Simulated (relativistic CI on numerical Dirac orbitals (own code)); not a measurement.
Computed by Dirac-Coulomb-Breit CI, KLI orbitals optimised for each configuration, QED by a radiative potential, unscaled Slater integrals (own radial code, finite nucleus).

Configuration list (outside the closed core [Kr] 4d10): 4f14.5s2.5p6.5d9, 4f14.5s2.5p6.5d8.5f, 4f14.5s2.5p5.5d10, 4f14.5s2.5p6.5d8.6s, 4f14.5s2.5p6.5d8.5g, 4f14.5s2.5p5.5d9.5f, 4f14.5s.5p6.5d10, 4f14.5s2.5p6.5d8.6p, 4f14.5s2.5p6.5d7.5f.6s, 4f14.5s2.5p5.5d9.5g, 4f14.5s.5p6.5d9.5f, 4f14.5s2.5p6.5d7.6s.6p, 4f14.5s2.5p6.5d8.6d, 4f14.5s2.5p5.5d9.6s, 4f14.5s2.5p6.5d7.5f.5g, 4f14.5s2.5p6.5d8.7s, 4f14.5s2.5p6.5d8.6f, 4f14.5s2.5p6.5d8.7p, 4f13.5s2.5p6.5d10, 4f14.5p6.5d10.5f, 4f14.5p6.5d10.6p, 4f14.5s2.5p6.5d7.6s2, 4f14.5s2.5p6.5d6.5f.6s2, 4f14.5s2.5p6.5d6.5g.6s2, 4f14.5s2.5p5.5d7.5f.6s2, 4f14.5p6.5d10.6s, 4f14.5p5.5d10.5f.6s. Double excitations out of closed p, d and f shells are left out; levels of such configurations are missing from the list, as are those of other unlisted configurations, and high levels can miss mixing partners.

At this charge energies of transitions that change n are usually good to better than 1 %, and those within a shell (Δn = 0) to a few per cent.

Outline of the computed level scheme of Bh XXXI. Lowest level of each configuration: 4f14.5s2.5p6.5d9 2D_5/2 at 0.000 eV; 4f14.5s2.5p5.5d10 2P°_3/2 at 173.807 eV; 4f14.5s2.5p6.5d8.5f 4D°_5/2 at 175.155 eV; 4f14.5s2.5p6.5d8.6s 4F_9/2 at 201.119 eV.

Some strong electric-dipole decays among the lowest 45 levels: 4f14.5s2.5p6.5d8.5f 4F°_5/2 → 4f14.5s2.5p6.5d9 2D_5/2 (3.3e+11 s⁻¹); 4f14.5s2.5p6.5d8.5f 4G°_7/2 → 4f14.5s2.5p6.5d9 2D_5/2 (2.9e+11 s⁻¹); 4f14.5s2.5p6.5d8.5f 2D°_3/2 → 4f14.5s2.5p6.5d9 2D_5/2 (2.1e+11 s⁻¹); 4f14.5s2.5p6.5d8.5f 2P°_3/2 → 4f14.5s2.5p6.5d9 2D_5/2 (2.3e+10 s⁻¹); 4f14.5s2.5p5.5d10 2P°_3/2 → 4f14.5s2.5p6.5d9 2D_5/2 (1.2e+10 s⁻¹); 4f14.5s2.5p6.5d8.5f 2F°_7/2 → 4f14.5s2.5p6.5d9 2D_5/2 (5.7e+09 s⁻¹).

LS names give the leading component of a level, which can be under half, so a name can repeat, a term be missing and a line seem to break the LS rules.

Time and hardware: the run behind this took 14 s of wall time on one thread of Intel Xeon Platinum 8259CL (Skylake/Cascade Lake). The host was shared, so the time is rough.
